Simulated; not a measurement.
A nudged elastic band was laid between two geometries of CH5BCl2Ge (10 atoms, charge 0, multiplicity 1).

Method: RKS B3LYP-D4/def2-SVP.

- movable images: 7
- climbing image: yes
- spring: 5.0 eV/Å²
- optimiser: quadratic models (default)
- start path: through a guess of the saddle point
- force threshold: 0.05 eV/Å
- iteration limit: 60
- end points: relaxed

First end point:

```xyz
10
Properties=species:S:1:pos:R:3
Cl -1.062 -2.558 0.364
B 0.184 -1.497 -0.303
Cl 1.855 -2.070 -0.268
C -0.165 -0.087 -0.826
Ge -0.040 1.223 0.675
H 0.541 0.270 -1.591
H -1.197 -0.014 -1.201
H -0.409 2.619 0.133
H -1.022 0.822 1.793
H 1.399 1.240 1.227
```

Last end point:

```xyz
10
Properties=species:S:1:pos:R:3
Cl 1.853 -2.074 -0.274
B 0.183 -1.497 -0.303
Cl -1.063 -2.554 0.368
C -0.165 -0.087 -0.825
Ge -0.039 1.223 0.675
H 0.541 0.269 -1.591
H -1.197 -0.015 -1.200
H -0.410 2.619 0.134
H -1.019 0.822 1.795
H 1.400 1.242 1.224
```

**Question.** Which bonds break or form, and what moves?

**Answer.** No bond is made or broken. The dihedral Cl1–B2–C4–Ge5 goes from 89 to -88°. The two ends are copies of one structure, up to a mirror image or an exchange of like atoms.

**Question.** What energy profile does the band end with?

**Answer.** The forces met the threshold. The highest image is number 4 of 0 to 8, 0.143 eV above the ends, which have the same energy within 2 meV. A vibrational analysis at the climbing image gives one clearly imaginary mode, 59i cm⁻¹: a first-order saddle point.

| image | path coordinate (Å) | energy (eV) | dihedral Cl1–B2–C4–Ge5 (°) |
| --- | --- | --- | --- |
| 0 | 0.00 | 0.000 | 89 |
| 1 | 0.80 | 0.011 | 105 |
| 2 | 1.60 | 0.060 | 131 |
| 3 | 2.41 | 0.117 | 157 |
| 4 | 3.21 | 0.143 | -180 |
| 5 | 4.04 | 0.115 | -156 |
| 6 | 4.86 | 0.056 | -129 |
| 7 | 5.69 | 0.008 | -102 |
| 8 | 6.52 | 0.000 | -88 |

**Question.** What is the geometry of the highest image?

**Answer.** 
```xyz
10
Properties=species:S:1:pos:R:3
Cl -0.180 -2.908 -1.384
B 0.113 -1.575 -0.263
Cl 0.834 -1.985 1.296
C -0.260 -0.113 -0.662
Ge 0.096 1.332 0.638
H 0.257 0.126 -1.609
H -1.333 -0.095 -0.927
H -0.348 2.676 0.020
H -0.698 1.090 1.936
H 1.602 1.402 0.959
```

**Question.** What are the harmonic wavenumbers there?

**Answer.** 59i, 109, 138, 217, 296, 333, 479, 487, 610, 663, 728, 838, 887, 894, 917, 1025, 1044, 1208, 1363, 2122, 2138, 2142, 3031, 3072 cm⁻¹.

The run took 3.7 min on 2 threads of Intel(R) Xeon(R) 6975P-C (Granite Rapids) (shared host), peak memory 0.35 GiB.
